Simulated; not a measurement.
Results of a calculation; reference values are marked as such.
Species: Np4+. Configuration: [Rn] 5f1 6f2 (not the ground configuration). Level of theory: Dirac Kohn-Sham, BLYP, spin-unpolarised, spherical densities, finite nucleus; open shells are shared between the two j in proportion to 2j + 1; Fermi nuclear charge, rms radius 5.7436 fm (a radial shooting solver on a logarithmic mesh with Libxc functionals).

Radial electron density D(r) = 4 pi r^2 rho(r):

| r (bohr) | D(r) (e/bohr) |
|---|---|
| 0.001387 | 36.72 |
| 0.00191 | 53.41 |
| 0.002609 | 74.23 |
| 0.003594 | 98.97 |
| 0.004909 | 122.8 |
| 0.006761 | 140.5 |
| 0.009236 | 144.9 |
| 0.01272 | 135.9 |
| 0.01738 | 127.2 |
| 0.02393 | 138.7 |
| 0.03269 | 168.6 |
| 0.04466 | 179.3 |
| 0.06151 | 153.8 |
| 0.08403 | 151.6 |
| 0.1157 | 175.8 |
| 0.1581 | 137.6 |
| 0.2177 | 109.9 |
| 0.2974 | 126.6 |
| 0.4096 | 78.20 |
| 0.5595 | 43.71 |
| 0.7706 | 33.77 |
| 1.053 | 17.81 |
| 1.45 | 10.03 |
| 1.981 | 4.225 |
| 2.706 | 1.265 |
| 3.726 | 0.6867 |
| 5.09 | 0.2332 |
| 7.01 | 0.02061 |
| 9.577 | 0.0003394 |

D(r) has 4 maxima, at r = 0.00866, 0.0416, 0.116, 0.286 bohr, and minima at 0.0178, 0.0728, 0.204 bohr, inside which lie 2.08, 10.85, 30.06 electrons.

Cost: the run behind this needed 0.23 s of wall time on one thread (processor not recorded).
